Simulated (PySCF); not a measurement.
Compound: allyl acetate, C5H8O2.
Geometry (PBE0-D3(BJ)/def2-SVP, Å), atoms numbered from 1 in this order:
```xyz
15
C5H8O2 angstrom
C      2.5015    0.5928   -0.1976
C      1.6878   -0.2914   -0.7731
C      0.7032   -1.1290   -0.0213
O     -0.6382   -0.7942   -0.3894
C     -1.2136    0.2039    0.2999
C     -2.5916    0.5079   -0.2136
O     -0.6867    0.7686    1.2213
H      2.4826    0.7609    0.8836
H      3.2078    1.1859   -0.7847
H      1.7016   -0.4263   -1.8613
H      0.8288   -1.0022    1.0634
H      0.8091   -2.1922   -0.2820
H     -3.3169    0.3356    0.5947
H     -2.8504   -0.1060   -1.0837
H     -2.6432    1.5745   -0.4738
```

Computed with core-valence-separated Tamm–Dancoff BHandHLYP/aug-pcX-1 (pcseg-1 on H) in PySCF, non-relativistic, gas phase, PBE0-D3(BJ)/def2-SVP geometry. The energies are unshifted.

Problem. Give energies, oscillator strengths and core holes at the O K edge.

Solution. 
```
E (eV)       f  core hole on  main final orbital                        polarisation
529.58  0.0445            O7       LUMO+5 (65 %)  normal to the local trigonal plane
533.05  0.0222            O4       LUMO+5 (69 %)                                   –
533.37  0.0000            O7         LUMO (65 %)                                   –
533.73  0.0009            O7       LUMO+2 (57 %)                                   –
534.00  0.0209            O4       LUMO+2 (33 %)                                   –
534.10  0.0016            O7       LUMO+1 (54 %)         in the local trigonal plane
534.37  0.0007            O7              spread                                   –
534.49  0.0013            O7       LUMO+3 (57 %)         in the local trigonal plane
534.88  0.0002            O7       LUMO+6 (51 %)                                   –
534.93  0.0068            O4         LUMO (55 %)                                   –
535.12  0.0004            O7       LUMO+8 (44 %)                                   –
```

The first line with a tenth or more of the strongest one's intensity is at 529.58 eV (f = 0.045), with the hole on O7 (ester carbonyl oxygen), polarised normal to the local trigonal plane: a 1s→π* resonance. It is also the strongest listed.

Problem. What does the C 1s absorption edge look like?

Solution. 
| E (eV) | f | core hole on | main final orbital | polarisation |
| --- | --- | --- | --- | --- |
| 282.41 | 0.0608 | C1 | LUMO+2 (37 %) | normal to the local trigonal plane |
| 282.62 | 0.0604 | C2 | LUMO+2 (38 %) | normal to the local trigonal plane |
| 285.15 | 0.0872 | C5 | LUMO+5 (68 %) | normal to the local trigonal plane |
| 285.51 | 0.0061 | C6 | LUMO+5 (82 %) | – |
| 285.73 | 0.0065 | C6 | LUMO (65 %) | – |
| 285.90 | 0.0106 | C1 | LUMO+2 (34 %) | in the local trigonal plane |
| 285.96 | 0.0183 | C2 | LUMO+2 (32 %) | in the local trigonal plane |
| 286.36 | 0.0297 | C3 | LUMO (30 %) | – |
| 286.43 | 0.0235 | C1 | LUMO+4 (42 %) | in the local trigonal plane |
| 286.63 | 0.0347 | C6 | spread | – |
| 286.92 | 0.0257 | C6 | spread | – |
| 287.03 | 0.0019 | C2 | LUMO+1 (41 %) | mixed |
| 287.12 | 0.0032 | C1 | LUMO+3 (37 %) | mixed |
| 287.19 | 0.0018 | C2 | LUMO+3 (61 %) | in the local trigonal plane |
| 287.28 | 0.0009 | C6 | LUMO+1 (35 %) | – |
| 287.32 | 0.0023 | C2 | spread | in the local trigonal plane |
| 287.33 | 0.0036 | C1 | spread | mixed |
| 287.39 | 0.0166 | C3 | LUMO+3 (37 %) | – |
| 287.44 | 0.0035 | C2 | LUMO+5 (43 %) | mixed |
| 287.44 | 0.0071 | C6 | LUMO+2 (35 %) | – |
| 287.59 | 0.0021 | C1 | LUMO+5 (33 %) | in the local trigonal plane |
| 287.87 | 0.0022 | C1 | LUMO+5 (30 %) | in the local trigonal plane |
| 287.88 | 0.0030 | C6 | LUMO+2 (36 %) | – |

The first line with a tenth or more of the strongest one's intensity is at 282.41 eV (f = 0.061), with the hole on C1 (terminal =CH2 carbon), polarised normal to the local trigonal plane: a 1s→π* resonance. The strongest listed is at 285.15 eV (f = 0.087; C5, 1s→π*).

Roots within 0.03 eV whose holes lie on the same, on equivalent or on shared atoms are summed into one line, and the highest roots are left out, as the search may have cut off their partners. Final orbitals are the ground state's empty Kohn–Sham orbitals. A dash: too weak, shared between unlike atoms, or no plane or axis to refer to.

Problem. What is the summed oscillator strength of the listed O K lines, and their intensity-weighted mean energy?

Solution. Σf = 0.099 over 11 lines from 529.58 to 535.12 eV; the weighted mean is 531.89 eV. The strongest line holds 45 % of the sum.

Only the lowest roots of each edge were sought.

One conformer stands for the species.

Timing: the PySCF run behind this (15 atoms in its input) took 43 s of wall time on one thread of Intel Xeon Platinum 8488C, with a peak memory of 1.1 GiB. The host was shared with other jobs, which can slow a run.
